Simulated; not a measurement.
Reactions of `CCOC#N`.

Calculated with an electronic-structure code (gas phase, PBE0-D4/def2-TZVP geometries, no zero-point term in ΔE). CCSD(T)/CBS adds triple-zeta CCSD(T) − MP2 to the extrapolated MP2 energy (def2 sets, frozen cores). This one scheme is used for every species. Functionals use def2-TZVPP. Triplets are unrestricted, without spin–orbit coupling. def2 core potentials past Kr. For Ge, Sn outer-core shells are correlated without core-valence functions, which leaves a few kJ/mol of doubt a bond. Scalar relativity is left out up to krypton. Each species was taken in one conformer, which may not be the lowest.

| reaction | MP2/CBS(def2) (kJ/mol) | ωB97M-V (kJ/mol) | CCSD(T)/CBS(def2) (kJ/mol) |
| --- | --- | --- | --- |
| `CCOC#N` + `O=[CH][SnH3]` → `C[C](=O)[SnH3]` + `COC#N` | -23 | -21 | -21 |
| `CCOC#N` → `COC#N` + `[CH2]` (triplet) | 466 | 455 | 453 |
| `CCOC#N` → `NC1CC1=O` | 93 | 83 | 92 |
| `CCOC#N` + NH₃ → `N#COCN` + CH₄ | 6 | 0 | 6 |
| `CCOC#N` + `OC(=S)S` → `CSC(O)=S` + `COC#N` | 21 | 27 | 24 |
| `CCOC#N` + H₂O → `N#COCO` + CH₄ | 37 | 23 | 32 |
| `CCOC#N` + `[SH][GeH3]` → `N#C[S][GeH3]` + ethanol | -45 | -32 | -38 |
| `CCOC#N` + `BO` → `BOC#N` + ethanol | 42 | 43 | 40 |
| `CCOC#N` → `N#CO` + ethylene | 92 | 90 | 84 |
| `CCOC#N` + `OC(=S)S` → `CCOC(=S)S` + `N#CO` | 24 | 28 | 25 |

Largest T1 diagnostic: 0.017, for `OC(=S)S`.

Wall-clock times of runs on species here (3 to 12 atoms): PBE0-D4/def2-TZVPP single point (21 runs), 0.2 to 5.5 s each on 2 to 4 threads, plus one NVIDIA H100 GPU for one of the runs; PBE0-D4/def2-TZVP vibrational analysis (18 runs), 0.8 s to 4.3 min each on 2 threads. They ran on various AMD EPYC, Arm Neoverse and Intel Xeon processors (where recorded). Some hosts and some GPUs were shared, and the program was a development build.
